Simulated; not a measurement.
`C[O][Al]([OH])[O][SiH3]` + `OCS` → `OCS[SiH3]` + `C[O][Al]([OH])[OH]`  (ligand exchange at the Si–O bond)

Calculated with an electronic-structure code (gas phase, PBE0-D4/def2-TZVP geometries, no zero-point term in ΔE). CCSD(T)/CBS is the MP2 limit (def2-TZVPP, def2-QZVPP) plus CCSD(T) − MP2 in def2-TZVPP, frozen cores. DFT in def2-TZVPP. B3LYP here is the variant with VWN-RPA as its local correlation; programs differ in this. Each species was taken in one conformer, which may not be the lowest.

```csv
level,ΔE (kJ/mol)
B3LYP-D4,48.2
BLYP,47.1
B3LYP,52.0
RPA@PBE/def2-TZVPP,54.1
CCSD/def2-SVP,56.9
SCS-MP2/def2-TZVPP,54.8
CCSD(T)/def2-TZVPP,50.0
CCSD/CBS(def2),51.8
```

(1) What does CCSD(T)/CBS give? (An estimate is asked.)

Largest T1 diagnostic among the species: 0.012.

Results:

(1) The calculation gave: +46.5 kJ/mol. The listed levels differ from it by 1.7, 0.6, 5.5, 7.6, 10.4, 8.3, 3.5, 5.3 kJ/mol.

Leaving LDA and LC-ωPBE aside and taking each functional with its dispersion term where it has one, the values, not all of them listed here, spread over 33.6 kJ/mol, from revPBE-D4 to BHLYP-D4. From PBE to PBE0 (25 % exact exchange), in def2-TZVPP and without D4, ΔE moves by +7.8 kJ/mol.

CCSD(T)/CBS has its own doubt, a few kJ/mol and more with outer-core shells, so smaller differences from it don't rank the levels.

Wall times of runs on species here: PBE0-D4/def2-TZVP vibrational analysis (4 runs), 35 s to 3 min each. They ran on 2 to 4 threads of various AMD EPYC, Arm Neoverse and Intel Xeon processors, plus one NVIDIA H100 GPU for one of the runs. Shared hosts and GPUs; development build.
